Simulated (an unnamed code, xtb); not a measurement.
# Relative energy of two structures of BGeH7Si

We compare I, `[BH2][GeH2][SiH3]`, a singlet, with II, a singlet given by its coordinates. Both are isolated molecules in the gas phase, relaxed with B3LYP-D3(BJ)/def2-SVP; the shapes shown needn't be the lowest conformers.

I (Å):

```xyz
10

B    -0.5914   -0.5391   -3.4532
Ge    0.3486    0.6097   -2.0380
Si   -1.3494    2.0194   -1.0647
H    -0.7186   -0.1362   -4.5817
H    -1.0980   -1.5898   -3.1509
H     0.9739   -0.2013   -0.8800
H     1.4352    1.5494   -2.6090
H    -2.4141    1.1839   -0.4357
H    -1.9731    2.8750   -2.1163
H    -0.7446    2.8984   -0.0215
```

II (Å):

```xyz
10

B    -0.6582    1.1240    1.3045
Ge    1.3634    0.8666    0.3348
Si   -0.9149   -0.1847   -0.3128
H     1.5616   -0.6477    0.8256
H    -1.0282    2.2438    1.0517
H     0.4102    1.1052    1.9829
H     0.2150   -0.2612   -1.3427
H    -1.1986   -1.5794    0.1079
H    -1.4121    0.4274    1.9633
H    -2.0521    0.4231   -1.0537
```

Close contacts (Å): B1–Ge2 2.26, B1–Si3 2.10, Ge2–Si3 2.59, B1–H5 1.21, B1–H6 1.27, B1–H9 1.22, Ge2–H4 1.60, Ge2–H6 1.92, Si3–H7 1.53, Si3–H8 1.48, Si3–H10 1.49.

Energies in hartree; the thermal terms are from B3LYP-D3(BJ)/def2-SVP harmonic frequencies (ideal gas, rigid rotor, one conformer each, 298.15 K, 1 atm) and include the zero-point energy:

```
                                I            II
E, CCSD(T)/def2-TZVP  −2393.584880  −2393.570913
   zero-point energy      0.059940      0.061740
        H(298 K) − E      0.067978      0.068807
        G(298 K) − E      0.028785      0.032270
```

**Question.** Work out ΔE, ΔE₀, ΔH and ΔG for I → II in kJ/mol (1 Eh = 2625.50 kJ/mol) and the equilibrium ratio [II]/[I].

**Answer.** 1. ΔE = −2393.570913 − (−2393.584880) = +0.013967 Eh = +36.67 kJ/mol.
2. ΔE₀ = ΔE + ΔZPE = +0.013967 + (+0.001800) Eh = +41.40 kJ/mol.
3. ΔH = ΔE + (+0.000829) Eh = +38.85 kJ/mol.
4. ΔG = ΔE + (+0.003485) Eh = +45.82 kJ/mol, so ΔS = (ΔH − ΔG)/T = −23.4 J/(mol K).
5. kT = 0.9442 mEh, so K = [II]/[I] = exp(−ΔG/kT) = exp(−18.48) ≈ 9.4 × 10^−9.

Structure I is favoured at this temperature. An error of 4 kJ/mol in ΔG would change K by a factor of 5. GFN2-xTB gave ΔE the other sign. Mirror images and further conformers aren't counted.

Other levels gave ΔE = −2.8 (GFN2-xTB); +326.5 (HF/STO-3G, GFN2-xTB geometries); +27.5 (r2SCAN-D4/def2-SVP, GFN2-xTB geometries); +19.9 (B3LYP-D3(BJ)/def2-SVP); +105.3 (HF/def2-TZVP); +34.6 (MP2/def2-TZVP) kJ/mol. The correlated steps freeze 15 core orbitals; the filled d shell of Ge is correlated, in a basis made for valence electrons. Programs: unnamed code, xtb 6.7.1.

Wall times with 10 atoms in the input: unnamed code (10 runs), 0.16 to 65 s each. They ran on 2 threads of Intel Xeon 6975P-C (Granite Rapids). Each time covers all that its run computed. The hosts were shared with other jobs. The unnamed code was a development build.
